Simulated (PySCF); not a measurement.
All values below come from PBE-D3(BJ)/def2-TZVP // TPSS-D3(BJ)/def2-SVP (PySCF). Gas-phase values, no solvent. One relaxed conformer stands for a flexible species; it need not be the lowest. 

Reference species: [Cu(CO)(OH)] (neutral, multiplicity 1).

LUMO: -3.20 eV
charge on the central atom (meta-Löwdin): 0.68 e
charge on the central atom (Mulliken): 0.27 e

Changed species: [Cu(CNH)(CN)] (L = CNH, X = CN; the reference has L = CO, X = OH).

### Question
Predict the effect on the LUMO, charge on the central atom (meta-Löwdin) and charge on the central atom (Mulliken).

### Answer
the LUMO rises by 0.15 eV, to -3.05 eV; the charge on the central atom (meta-Löwdin) falls by 0.13 e, to 0.55 e; the charge on the central atom (Mulliken) falls by 0.38 e, to -0.11 e.
